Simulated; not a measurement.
Q: Ionisation ladder of fermium, from Fm22+ to Fm43+. Each ion is in the ground configuration listed by NIST, and IE = E(next ion) - E(this ion). Calculated with a radial shooting solver on a logarithmic mesh with Libxc functionals: Dirac Kohn-Sham, relativistic LDA (MacDonald-Vosko exchange, VWN5 correlation), spin-unpolarised, spherical densities, finite nucleus; open shells fill j = l - 1/2 first; Fermi nuclear charge, rms radius 5.89 fm (estimated from 0.836 A^(1/3) + 0.57 fm).

| species | configuration | IE, Delta-SCF (eV) | -e(HOMO) (eV) | HOMO |
|---|---|---|---|---|
| Fm22+ | [Xe] 4f14 5d10 | 616.75 | 600.57 | 5d5/2 |
| Fm23+ | [Xe] 4f14 5d9 | ? | 633.00 | 5d5/2 |
| Fm24+ | [Xe] 4f14 5d8 | 682.40 | 665.82 | 5d5/2 |
| Fm25+ | [Xe] 4f14 5d7 | 715.81 | 699.04 | 5d5/2 |
| Fm26+ | [Xe] 4f14 5d6 | 749.60 | 732.64 | 5d5/2 |
| Fm27+ | [Xe] 4f14 5d5 | ? | 766.62 | 5d5/2 |
| Fm28+ | [Xe] 4f14 5d4 | 838.34 | 820.61 | 5d3/2 |
| Fm29+ | [Xe] 4f14 5d3 | 874.04 | 856.13 | 5d3/2 |
| Fm30+ | [Xe] 4f14 5d2 | 910.10 | 892.01 | 5d3/2 |
| Fm31+ | [Xe] 4f14 5d1 | ? | 928.24 | 5d3/2 |
| Fm32+ | [Xe] 4f14 | 1109.9 | 1090.9 | 5p3/2 |
| Fm33+ | [Kr] 4d10 4f14 5s2 5p5 | 1148.1 | 1129.0 | 5p3/2 |
| Fm34+ | [Kr] 4d10 4f14 5s2 5p4 | 1186.4 | 1167.2 | 5p3/2 |
| Fm35+ | [Kr] 4d10 4f14 5s2 5p3 | ? | 1205.7 | 5p3/2 |
| Fm36+ | [Kr] 4d10 4f14 5s2 5p2 | 1391.7 | 1370.3 | 5p1/2 |
| Fm37+ | [Kr] 4d10 4f14 5s2 5p1 | 1434.6 | 1413.2 | 5p1/2 |
| Fm38+ | [Kr] 4d10 4f14 5s2 | 1560.9 | 1539.1 | 5s1/2 |
| Fm39+ | [Kr] 4d10 4f14 5s1 | 1604.4 | 1582.7 | 5s1/2 |
| Fm40+ | [Kr] 4d10 4f14 | 1907.3 | 1870.2 | 4f7/2 |
| Fm41+ | [Kr] 4d10 4f13 | 1982.3 | 1944.6 | 4f7/2 |
| Fm42+ | [Kr] 4d10 4f12 | 2058.4 | 2020.2 | 4f7/2 |
| Fm43+ | [Kr] 4d10 4f11 | 2135.5 | 2096.8 | 4f7/2 |

Estimate the withheld Delta-SCF values.

A: Fm23+: 649.38 eV (NIST 647); Fm27+: 783.76 eV (NIST 782); Fm31+: 946.49 eV (NIST 944); Fm35+: 1225.0 eV (NIST 1230).

Beside tabulated values, note that spin-unpolarised runs miss the spin-polarisation part of the exchange energy of open shells.

Cost: 23 timed runs behind this took 0.1 to 0.15 s of wall time each (median 0.13 s), on one thread (processor not recorded).
